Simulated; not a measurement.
Species: I3+. Configuration: [Kr] 4d10 5s2 5p2.

Calculated with a radial shooting solver on a logarithmic mesh with Libxc functionals: scalar-relativistic Kohn-Sham, LDA (Slater exchange, Perdew-Wang correlation), spin-polarised, spherical densities, finite nucleus; open shells are filled with parallel spins first; Fermi nuclear charge, rms radius 4.75 fm.

Energy parts (hartree):
| part | energy |
|---|---|
| total | -7108.16888 |
| kinetic | 7458.88710 |
| electron-nucleus | -17145.63161 |
| Hartree | 2752.77055 |
| exchange-correlation | -174.19492 |

Orbitals (lengths in bohr, moments of r in powers of bohr; r(max) is where P^2 peaks; r(90%) holds 90 % of the orbital's charge):
[
 {"orbital": "1s up", "occ.": "1", "eigenvalue (hartree)": "-1211.946", "r(max)": "0.01756", "r(90%)": "0.0490", "<1/r>": "56.78"},
 {"orbital": "1s down", "occ.": "1", "eigenvalue (hartree)": "-1211.942", "r(max)": "0.01756", "r(90%)": "0.0490", "<1/r>": "56.78"},
 {"orbital": "2s up", "occ.": "1", "eigenvalue (hartree)": "-188.3051", "r(max)": "0.09922", "r(90%)": "0.181", "<1/r>": "13.01"},
 {"orbital": "2s down", "occ.": "1", "eigenvalue (hartree)": "-188.3032", "r(max)": "0.09922", "r(90%)": "0.181", "<1/r>": "13.01"},
 {"orbital": "2p up", "occ.": "3", "eigenvalue (hartree)": "-169.2409", "r(max)": "0.07949", "r(90%)": "0.167", "<1/r>": "12.45"},
 {"orbital": "2p down", "occ.": "3", "eigenvalue (hartree)": "-169.2380", "r(max)": "0.07950", "r(90%)": "0.167", "<1/r>": "12.45"},
 {"orbital": "3s up", "occ.": "1", "eigenvalue (hartree)": "-38.94396", "r(max)": "0.2860", "r(90%)": "0.462", "<1/r>": "4.660"},
 {"orbital": "3s down", "occ.": "1", "eigenvalue (hartree)": "-38.94081", "r(max)": "0.2860", "r(90%)": "0.462", "<1/r>": "4.660"},
 {"orbital": "3p up", "occ.": "3", "eigenvalue (hartree)": "-32.76378", "r(max)": "0.2796", "r(90%)": "0.469", "<1/r>": "4.433"},
 {"orbital": "3p down", "occ.": "3", "eigenvalue (hartree)": "-32.76034", "r(max)": "0.2796", "r(90%)": "0.469", "<1/r>": "4.434"},
 {"orbital": "3d up", "occ.": "5", "eigenvalue (hartree)": "-23.47738", "r(max)": "0.2315", "r(90%)": "0.454", "<1/r>": "4.198"},
 {"orbital": "3d down", "occ.": "5", "eigenvalue (hartree)": "-23.47416", "r(max)": "0.2315", "r(90%)": "0.454", "<1/r>": "4.198"},
 {"orbital": "4s up", "occ.": "1", "eigenvalue (hartree)": "-7.81071", "r(max)": "0.6800", "r(90%)": "1.07", "<1/r>": "1.891"},
 {"orbital": "4s down", "occ.": "1", "eigenvalue (hartree)": "-7.80383", "r(max)": "0.6801", "r(90%)": "1.07", "<1/r>": "1.891"},
 {"orbital": "4p up", "occ.": "3", "eigenvalue (hartree)": "-5.86882", "r(max)": "0.7144", "r(90%)": "1.16", "<1/r>": "1.731"},
 {"orbital": "4p down", "occ.": "3", "eigenvalue (hartree)": "-5.86107", "r(max)": "0.7144", "r(90%)": "1.16", "<1/r>": "1.732"},
 {"orbital": "4d up", "occ.": "5", "eigenvalue (hartree)": "-3.03483", "r(max)": "0.7773", "r(90%)": "1.40", "<1/r>": "1.446"},
 {"orbital": "4d down", "occ.": "5", "eigenvalue (hartree)": "-3.02237", "r(max)": "0.7769", "r(90%)": "1.39", "<1/r>": "1.451"},
 {"orbital": "5s up", "occ.": "1", "eigenvalue (hartree)": "-1.74633", "r(max)": "1.651", "r(90%)": "2.62", "<1/r>": "0.7153"},
 {"orbital": "5s down", "occ.": "1", "eigenvalue (hartree)": "-1.68786", "r(max)": "1.640", "r(90%)": "2.62", "<1/r>": "0.7197"},
 {"orbital": "5p up", "occ.": "2", "eigenvalue (hartree)": "-1.29751", "r(max)": "1.882", "r(90%)": "3.03", "<1/r>": "0.6146"},
 {"orbital": "5p down", "occ.": "0", "eigenvalue (hartree)": "-1.23669", "r(max)": "1.874", "r(90%)": "3.06", "<1/r>": "0.6137"}
]

The highest occupied level is 5p up at -35.307 eV. Summed over all electrons, <r^2> = 34.70 bohr^2, which gives a Langevin (diamagnetic) susceptibility term of -27.5 x 10^-6 cm^3/mol.

Run time: the calculation behind this took 0.42 s on one thread (processor not recorded).
